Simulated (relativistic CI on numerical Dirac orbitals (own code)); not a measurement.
## Rg¹⁹⁺: q coefficients and field-shift factors

Method of calculation: Dirac-Coulomb-Breit CI, orbitals from a KLI potential per configuration, derivatives by finite differences, unscaled Slater integrals, QED left out (own radial code, finite nucleus).

Configurations in the expansion (outside the closed core [Rn]): 5f6, 5f5 7s, 5f4 7s2. Levels of other configurations are missing.

With x = (α/α₀)² − 1 an excitation energy changes as ω = ω₀ + qx; K = 2q/ω₀ is the relative enhancement. Terms are leading LS components, so labels can repeat. The field-shift factor is F = δν/δ⟨r²⟩ for the transition from the lowest level.

Lowest level 5f6 5D_0.

```
    Level  ω₀ (cm⁻¹)  q (cm⁻¹)  F (GHz/fm²)
 5f6 5D_1    38921.6     48950         28.1
 5f6 7F_2    61544.6     64400         38.9
 5f6 3H_6    70658.7     46510           33
 5f6 7F_3    73413.8     64820         41.2
 5f6 7F_4    81515.0     65500           43
 5f6 5G_5    84402.4     62240         42.1
 5f6 7F_0    89712.9     94430           57
 5f6 3F_2   101716.3     77250         51.8
 5f6 5G_6   106337.5     96170         60.8
 5f6 7F_3   109067.6     87290         57.4
 5f6 7F_1   111687.0    102300         64.4
 5f6 7F_4   116325.6     91330         60.5
 5f6 7F_5   118851.4     94510         62.3
 5f6 5L_7   119383.1     92130         61.5
 5f6 5D_2   125247.2     99270         65.6
 5f6 3H_5   127727.2     88790         61.5
5f6 3M_10   130037.1     91100           63
 5f6 5L_8   131340.9     94360         64.6
 5f6 3F_3   131437.8     96290         65.4
 5f6 5H_4   132600.2     96420         65.7
 5f6 5G_2   134328.6     94270         65.1
 5f6 5H_6   136486.1    104200         69.7
 5f6 3M_9   138950.2     96490         66.9
```

At this charge energies of transitions that change n are usually good to better than 1 %, and those within a shell (Δn = 0) to a few per cent. Terms inside the open d or f shell come out 10 to 20 % too wide with unscaled integrals.

(1) Which transition from the lowest level has the largest |K|?

Answers

(1) 5f6 5D_1 at 38921.6 cm⁻¹, K = 2.52.
